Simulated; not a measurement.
Computed with an electronic-structure code on PBE0-D4/def2-TZVP structures; ΔE is electronic, products minus reactants. CCSD(T)/CBS adds triple-zeta CCSD(T) − MP2 to the extrapolated MP2 energy (def2 sets, frozen cores). Functionals use def2-TZVPP. B3LYP here is the variant with VWN-RPA as its local correlation; programs differ in this. def2 core potentials past Kr. For As, In outer-core shells are correlated without core-valence functions, which leaves a few kJ/mol of doubt a bond. Scalar relativity is left out up to krypton. Each species was taken in one conformer, which may not be the lowest.

Reaction (substitution at a C–C bond): `C[CH2][In]([Cl])[Cl]` + `O[AsH][SiH3]` → `CO[AsH][SiH3]` + `[CH3][In]([Cl])[Cl]`

**Question.** Is it downhill or uphill in electronic energy at CCSD(T)/CBS, and by how much? (An estimate is asked.)

**Answer.** The program gave: Uphill: ΔE = +42.3 kJ/mol.

**Question.** What do these levels give: revPBE-D4, B97M-V, B3LYP-D4, r2SCANh-D4, CAM-B3LYP-D4, PBE, revPBE, PBE0, B3LYP, r2SCAN0, HF/def2-SVP, MP2/def2-TZVPP? (Estimate.)

**Answer.** Computed: revPBE-D4 38.8, B97M-V 36.2, B3LYP-D4 35.0, r2SCANh-D4 38.7, CAM-B3LYP-D4 33.8, PBE 39.3, revPBE 38.8, PBE0 39.7, B3LYP 34.5, r2SCAN0 39.0, HF/def2-SVP 24.3, MP2/def2-TZVPP 42.5 kJ/mol.

Largest T1 diagnostic among the species: 0.012.

Leaving LDA and LC-ωPBE aside and taking each functional with its dispersion term where it has one, the values, not all of them listed here, spread over 6.8 kJ/mol, from CAM-B3LYP-D4 to PBE-QIDH. At CCSD(T), def2-SVP lies −8.9 kJ/mol from the extrapolated value and def2-TZVPP −3.8 kJ/mol. In def2-TZVPP, CCSD(T) changes the Hartree–Fock value by +9.4 kJ/mol (the triples alone add +0.4 kJ/mol) and MP2 changes it by +13.4 kJ/mol.

Wall times of runs on species here (7 to 11 atoms): revPBE-D4/def2-TZVPP single point (4 runs), 2 to 7 s each on 2 to 4 threads; PBE0-D4/def2-TZVP vibrational analysis (4 runs), 87 s to 13 min each on 2 to 4 threads, plus one NVIDIA H100 GPU for one of the runs. They ran on AMD EPYC 7R13 or Arm Neoverse V1 (where recorded). Some hosts and some GPUs were shared, and the program was a development build.
